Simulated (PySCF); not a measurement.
H₆BNO₂ (SMILES N.OBO), singlet, at the geometry of the source list; HF/6-31G, IEF-PCM(dichloromethane) run with PySCF.

Input for PySCF:
```python
from pyscf import gto, scf, solvent

mol = gto.Mole()
mol.atom = '''
    B    -0.334000   -0.163500    0.492200
    H     0.063600   -1.186200    0.987900
    O    -0.075800    1.037500    1.200200
    H    -0.050300    0.905200    2.142600
    O    -1.574300   -0.213400   -0.172100
    H    -1.860200   -1.105800   -0.356700
    N     0.821800    0.108600   -0.895800
    H     1.461600   -0.647700   -1.100900
    H     1.315800    0.944300   -0.606400
    H     0.231600    0.321000   -1.691200
'''
mol.basis = '6-31g'
mol.charge = 0
mol.spin = 0
mol.verbose = 4
mol.build()

mf = scf.RHF(mol)
mf = mf.PCM()
mf.with_solvent.method = 'IEF-PCM'
mf.with_solvent.eps = 8.93
mf.kernel()
```

It wrote (shortened):

```
PySCF version 2.14.0

[INPUT] verbose = 4
[INPUT] num. atoms = 10
[INPUT] num. electrons = 34
[INPUT] charge = 0
[INPUT] spin (= nelec alpha-beta = 2S) = 0
[INPUT] symmetry False subgroup None
[INPUT] Mole.unit = angstrom
[INPUT] Symbol           X                Y                Z      unit          X                Y                Z       unit  Magmom
[INPUT]  1 B     -0.334000000000  -0.163500000000   0.492200000000 AA   -0.631168525605  -0.308970221366   0.930123198511 Bohr   0.0
[INPUT]  2 H      0.063600000000  -1.186200000000   0.987900000000 AA    0.120186581522  -2.241593128959   1.866860438458 Bohr   0.0
[INPUT]  3 O     -0.075800000000   1.037500000000   1.200200000000 AA   -0.143241240242   1.960590854236   2.268049294703 Bohr   0.0
[INPUT]  4 H     -0.050300000000   0.905200000000   2.142600000000 AA   -0.095053224066   1.710580087956   4.048927194493 Bohr   0.0
[INPUT]  5 O     -1.574300000000  -0.213400000000  -0.172100000000 AA   -2.974995837903  -0.403267554982  -0.325221866038 Bohr   0.0
[INPUT]  6 H     -1.860200000000  -1.105800000000  -0.356700000000 AA   -3.515268536916  -2.089659148544  -0.674065308632 Bohr   0.0
[INPUT]  7 N      0.821800000000   0.108600000000  -0.895800000000 AA    1.552976929168   0.205224257128  -1.692816662385 Bohr   0.0
[INPUT]  8 H      1.461600000000  -0.647700000000  -1.100900000000 AA    2.762023703664  -1.223975610881  -2.080399490534 Bohr   0.0
[INPUT]  9 H      1.315800000000   0.944300000000  -0.606400000000 AA    2.486501634703   1.784468379427  -1.145929921936 Bohr   0.0
[INPUT] 10 H      0.231600000000   0.321000000000  -1.691200000000 AA    0.437660570449   0.606602085985  -3.195904821864 Bohr   0.0

nuclear repulsion = 128.644591285034
number of shells = 32
number of NR pGTOs = 112
number of NR cGTOs = 48
basis = 6-31g
ecp = {}

******** <class 'pyscf.solvent._attach_solvent.PCMRHF'> ********
method = PCMRHF
initial guess = minao
damping factor = 0
level_shift factor = 0
DIIS = <class 'pyscf.scf.diis.CDIIS'>
diis_start_cycle = 1
diis_space = 8
diis_damp = 0
SCF conv_tol = 1e-09
SCF conv_tol_grad = None
SCF max_cycles = 50
direct_scf = True
direct_scf_tol = 1e-13
******** <class 'pyscf.solvent.pcm.PCM'> (In testing) ********

WARN: PCM is an experimental feature. It is still in testing.
Features and APIs may be changed in the future.

lebedev_order = 29 (302 grids per sphere)
eps = 8.93
frozen = False
Set gradient conv threshold to 3.16228e-05
Initial guess from minao.
PCM E_diel = -0.000322528147766353
Solvent Energy = -0.000322528147766353
init E= -232.70695645582
  HOMO = -0.321730970204049  LUMO = 0.132915167127072  gap/eV = 12.37155
PCM E_diel = -0.0337813234597824
Solvent Energy = -0.0337813234597824
cycle= 1 E= -232.267500345068  delta_E= 0.439  |g|= 0.667  |ddm|= 2.56
  HOMO = -0.354903310981244  LUMO = 0.214389494512267  gap/eV = 15.49125
PCM E_diel = -0.023690169302073
Solvent Energy = -0.023690169302073
cycle= 2 E= -232.343822415208  delta_E= -0.0763  |g|= 0.374  |ddm|= 0.782
  HOMO = -0.416323825724044  LUMO = 0.219599299552239  gap/eV = 17.30435
PCM E_diel = -0.0258568562197872
Solvent Energy = -0.0258568562197872
cycle= 3 E= -232.369224907395  delta_E= -0.0254  |g|= 0.0417  |ddm|= 0.271
  HOMO = -0.416044319778769  LUMO = 0.223049178680983  gap/eV = 17.39062
PCM E_diel = -0.025435626160595
Solvent Energy = -0.025435626160595
cycle= 4 E= -232.369882609607  delta_E= -0.000658  |g|= 0.00505  |ddm|= 0.0659
  HOMO = -0.415870265350001  LUMO = 0.223333785826649  gap/eV = 17.39363
PCM E_diel = -0.0253994087446456
Solvent Energy = -0.0253994087446456
cycle= 5 E= -232.369896242696  delta_E= -1.36e-05  |g|= 0.00193  |ddm|= 0.0105
  HOMO = -0.416172983692672  LUMO = 0.223164407308023  gap/eV = 17.39726
PCM E_diel = -0.025390192699495
Solvent Energy = -0.025390192699495
cycle= 6 E= -232.369897629283  delta_E= -1.39e-06  |g|= 0.00059  |ddm|= 0.00292
  HOMO = -0.416230170726644  LUMO = 0.223183188302727  gap/eV = 17.39932
PCM E_diel = -0.0253828145481279
Solvent Energy = -0.0253828145481279
cycle= 7 E= -232.369897803524  delta_E= -1.74e-07  |g|= 0.000118  |ddm|= 0.00118
  HOMO = -0.416210951895516  LUMO = 0.223188235122557  gap/eV = 17.39894
PCM E_diel = -0.0253809934059273
Solvent Energy = -0.0253809934059273
cycle= 8 E= -232.369897810454  delta_E= -6.93e-09  |g|= 4.24e-05  |ddm|= 0.000251
  HOMO = -0.416214522404232  LUMO = 0.223187100161691  gap/eV = 17.39900
PCM E_diel = -0.0253807528090291
Solvent Energy = -0.0253807528090291
cycle= 9 E= -232.369897811007  delta_E= -5.53e-10  |g|= 9.92e-06  |ddm|= 6.15e-05
  HOMO = -0.416215177195798  LUMO = 0.223187570580567  gap/eV = 17.39903
PCM E_diel = -0.0253807301292143
Solvent Energy = -0.0253807301292143
Extra cycle  E= -232.36989781104  delta_E= -3.29e-11  |g|= 5.02e-06  |ddm|= 1.43e-05
converged SCF energy = -232.36989781104
```
